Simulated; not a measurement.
Results of a calculation; reference values are marked as such.
Valence configurations of neutral dubnium (all share [Rn]). Code: a radial shooting solver on a logarithmic mesh with Libxc functionals. Model: scalar-relativistic Kohn-Sham, BLYP, spin-polarised, spherical densities, point nucleus; open shells are filled with parallel spins first (spin-orbit coupling, left out, can overturn this in heavy ions). Energies are relative to 5f14 6d3 7s2; eigenvalues in eV for spin up.

valence,E (eV),moment (Bohr magnetons),e(5f),e(6d),e(7p),e(7s)
5f14 6d3 7s2,0.000,3,-23.000,-3.183,-,-6.659
5f14 6d2.5 7s2 7p0.5,1.120,3,-24.559,-4.239,-1.715,-7.492
5f13 6d4 7s2,21.484,5,-28.498,-4.187,-,-7.054
5f12 6d5 7s2,46.665,7,-34.050,-5.180,-,-7.384
5f14 6d4 7s1,2.198,5,-21.899,-2.839,-,-6.565
5f14 6d3 7s1 7p1,4.325,5,-24.757,-4.781,-2.120,-8.105
5f14 6d3 7p2,10.491,5,-26.513,-6.103,-2.803,-
5f12 6d3 7s2 7p2,57.550,7,-41.181,-10.119,-3.196,-10.922
5f12.5 6d5 7s1.5,34.100,7,-30.519,-4.348,-,-7.079
5f12 6d2.5 7s2 7p2.5,61.194,7,-42.954,-11.273,-3.625,-11.706

NIST lists [Rn] 5f14 6d3 7s2 as the ground configuration; this level of theory agrees among the configurations tried. The energies are those of spherical high-spin densities, not of single terms.

Time and hardware: 10 timed runs behind this needed 0.61 to 0.7 s of wall time each (median 0.65 s), on one thread (processor not recorded).
